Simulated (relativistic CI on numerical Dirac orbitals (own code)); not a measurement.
## Inner-shell lines of Er⁵⁴⁺

Computed by Dirac-Coulomb-Breit CI, separate exchange-only KLI orbitals for each configuration, model QED (radiative potential, 1s self-energy scaled to tabulated hydrogen-like ionisation energies), valence Slater integrals scaled by 0.85 (own radial code, finite nucleus).

Configurations in the expansion (outside the closed core 2s2 2p6): 1s²3s²3p², 1s3s²3p³, 1s3s²3p²4p, 1s3s3p⁴, 1s²3s3p³, 1s3s3p³4p. Levels of other configurations are missing.

The table holds the strongest lines. The upper levels have an inner-shell vacancy. Auger decay, open to those above the ionisation limit, is not computed, and radiative decays to configurations outside the model are missing too. Absolute energies can be off by a few tenths of a per cent, and at this charge the scaling can make term splittings too narrow, so close lines can change order. LS names give the leading component, which can be well under half, for lower levels too. Brackets number the levels in order of energy.

| E (eV) | Upper | Lower | A (s⁻¹) | gA (s⁻¹) |
| --- | --- | --- | --- | --- |
| 56210.7 | 1s3s²3p³ ³P°2 [16] | 1s²3s²3p² ¹D2 [3] | 1.25e+15 | 6.24e+15 |
| 56214.2 | 1s3s²3p³ ⁵S°2 [18] | 1s²3s²3p² ³P2 [6] | 1.06e+15 | 5.31e+15 |
| 56218.3 | 1s3s²3p³ ³P°2 [16] | 1s²3s²3p² ³P1 [2] | 1.29e+15 | 6.45e+15 |
| 56220.2 | 1s3s²3p³ ¹P°1 [17] | 1s²3s²3p² ¹D2 [3] | 2.24e+15 | 6.73e+15 |
| 56221.1 | 1s3s²3p³ ³D°3 [19] | 1s²3s²3p² ³P2 [6] | 1.73e+15 | 1.21e+16 |
| 56222.8 | 1s3s²3p³ ³S°1 [20] | 1s²3s²3p² ³P2 [6] | 1.80e+15 | 5.39e+15 |
| 56443.4 | 1s3s3p⁴ ⁵P3 [24] | 1s²3s3p³ ³P°2 [4] | 1.08e+15 | 7.53e+15 |
| 56459.6 | 1s3s²3p³ ³D°3 [19] | 1s²3s²3p² ¹D2 [3] | 9.50e+14 | 6.65e+15 |
| 56459.7 | 1s3s²3p³ ¹P°1 [17] | 1s²3s²3p² ³P0 [1] | 3.55e+15 | 1.07e+16 |
| 56461.5 | 1s3s3p⁴ ³D1 [27] | 1s²3s3p³ ³D°1 [5] | 4.76e+15 | 1.43e+16 |
| 56465.7 | 1s3s3p⁴ ³P2 [25] | 1s²3s3p³ ³P°2 [4] | 4.65e+15 | 2.33e+16 |
| 56469.0 | 1s3s²3p³ ³S°1 [20] | 1s²3s²3p² ³P1 [2] | 4.40e+15 | 1.32e+16 |
| 56474.3 | 1s3s²3p³ ¹D°2 [21] | 1s²3s²3p² ¹D2 [3] | 4.20e+15 | 2.10e+16 |
| 56477.2 | 1s3s²3p³ ³P°1 [22] | 1s²3s²3p² ¹D2 [3] | 2.25e+15 | 6.75e+15 |
| 56478.9 | 1s3s3p⁴ ³S1 [26] | 1s²3s3p³ ³P°2 [4] | 2.32e+15 | 6.95e+15 |
| 56480.8 | 1s3s²3p³ ³P°2 [30] | 1s²3s²3p² ³P2 [6] | 2.79e+15 | 1.40e+16 |
| 56489.8 | 1s3s²3p³ ¹P°1 [31] | 1s²3s²3p² ³P2 [6] | 4.39e+15 | 1.32e+16 |
| 58830.1 | 1s3s²3p²4p ³F°3 [64] | 1s²3s²3p² ¹D2 [3] | 7.90e+14 | 5.53e+15 |
| 58839.4 | 1s3s²3p²4p ³P°2 [101] | 1s²3s²3p² ³P2 [6] | 1.28e+15 | 6.40e+15 |
| 58842.0 | 1s3s²3p²4p ³D°3 [103] | 1s²3s²3p² ³P2 [6] | 1.01e+15 | 7.06e+15 |

Time and hardware: the calculation behind this needed 0.6 s (wall time) on one thread (processor not recorded).
